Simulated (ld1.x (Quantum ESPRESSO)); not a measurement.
actinium: ultrasoft pseudisation with PBEsol, fully relativistic reference atom.

The input file (ld1.x (Quantum ESPRESSO) 7.5):

```
&input
   title='Ac', zed=89., rel=2, dft='PBESOL', iswitch=3,
   config='[Rn] 5f0 6d1 7s1.5 7p0', rel_dist='average',
   nld=7, rlderiv=4.10, eminld=-5.0, emaxld=5.0, deld=0.02
 /
 &inputp
   pseudotype=3, tm=.true., lloc=-1, rcloc=2.35,
   nlcc=.false.,
   file_pseudopw='Ac.UPF', file_wfcaegen='ae.wfc', file_wfcncgen='nc.wfc', file_beta='beta', file_chi='chi', file_wfcusgen='us.wfc'
 /
8
6S  1  0   2.00   0.00  2.00  2.65  0.0
7S  2  0   1.50   0.00  2.00  2.65  0.0
6P  2  1   6.00   0.00  3.10  3.80  0.0
7P  3  1   0.00   0.00  3.10  3.80  0.0
6D  3  2   1.00   0.00  2.60  3.50  0.0
6D  3  2   0.00   1.65  2.60  3.50  0.0
5F  4  3   0.00   0.00  1.70  1.90  0.0
5F  4  3   0.00   3.45  1.70  1.90  0.0
 &test
   configts(1)='5f0 6s2 6p6 6d1 7s1.5 7p0'
 /
```

Command:

```bash
ld1.x < Ac.in > Ac.out
```

Output (shortened: banner, matrices, multipoles, cross overlaps and the repeated all-electron block are left out):

```
[... start of the log left out ...]
       (This warning will only be printed once per wavefunction)

       Warning: n=2, l=1 expected 0 nodes, found 1
       Setting wfc to zero for this iteration
       (This warning will only be printed once per wavefunction)

       Zero norm: self consistency problem; state:  5 (l=  1, j=1.5)

       Warning: n=2, l=0 expected 1 nodes, found 2
       Setting wfc to zero for this iteration
       (This warning will only be printed once per wavefunction)

       Zero norm: self consistency problem; state:  8 (l=  0, j=0.5)
       Zero norm: self consistency problem; state:  3 (l=  0, j=0.5)
       Zero norm: self consistency problem; state:  4 (l=  1, j=0.5)
       Zero norm: self consistency problem; state:  5 (l=  1, j=1.5)

       Warning: n=3, l=2 expected 0 nodes, found 1
       Setting wfc to zero for this iteration
       (This warning will only be printed once per wavefunction)

       Zero norm: self consistency problem; state:  6 (l=  2, j=1.5)
       Zero norm: self consistency problem; state:  7 (l=  2, j=2.5)
       Zero norm: self consistency problem; state:  8 (l=  0, j=0.5)
       Zero norm: self consistency problem; state:  3 (l=  0, j=0.5)
       Zero norm: self consistency problem; state:  4 (l=  1, j=0.5)
       Zero norm: self consistency problem; state:  5 (l=  1, j=1.5)
       Zero norm: self consistency problem; state:  6 (l=  2, j=1.5)
       Zero norm: self consistency problem; state:  7 (l=  2, j=2.5)

 %%%%%%%%%%%%%%%%%%%%%%%%%%%%%%%%%%%%%%%%%%%%%%%%%%%%%%%%%%%%%%%%%%%%%%%%%%%%%%
     Error in routine chargeps (1):
     negative rho
 %%%%%%%%%%%%%%%%%%%%%%%%%%%%%%%%%%%%%%%%%%%%%%%%%%%%%%%%%%%%%%%%%%%%%%%%%%%%%%

     stopping ...
```

The run stopped because the pseudo-density turned negative during the self-consistent test, most likely because a state had been found with a wrong node count and its wave set to zero before.

The run took about 1.7 s on one core of a shared server CPU.
